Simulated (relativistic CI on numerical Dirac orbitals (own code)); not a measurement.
Calculated at this level of theory: Dirac-Coulomb-Breit CI, KLI orbitals optimised for each configuration, model QED (radiative potential, 1s self-energy scaled to tabulated hydrogen-like ionisation energies up to Z = 110 and extrapolated), unscaled Slater integrals (own radial code, finite nucleus).

The strongest absorption lines from the ground level of an ion, among the configurations computed and to levels below about 369 eV (vacuum wavelength in Å, gf): 42.624 (4), 42.806 (3.9), 43.167 (5.7), 43.603 (4.1), 44.289 (1.9), 46.663 (1.3), 52.924 (1.4), 53.846 (1.4).

**Question.** Which ion is it?
A. Fl⁴³⁺
B. Fl⁴¹⁺
C. Ds³⁹⁺
D. Fl⁴⁵⁺

**Answer.** A. Fl⁴³⁺ has 71 electrons and the ground level 5s2.5p6.5d3 2D_3/2; the strongest line goes to 5s2.5p5.5d4 2F°_5/2. The pattern of lines fixes the number of electrons, and along that sequence the line energies rise steadily with the charge (about as its square where n changes within one kind of shell, about linearly where n is kept but much faster in heavy ions where fine structure, which grows about as Z⁴, sets the gap, and irregularly where shells cross), which fixes Z. Configurations outside the model, such as inner-shell arrays, can give stronger lines. At this charge energies of transitions that change n are usually good to better than 1 %, and those within a shell (Δn = 0) to a few per cent.

LS names give the leading component of a level, which can be under half, so a name can repeat, a term be missing and a line seem to break the LS rules.

Cost: the run behind this took 3.1 s (wall time) on one thread of Intel Xeon Platinum 8488C (Sapphire Rapids). The host was shared with other jobs, which can slow a run.
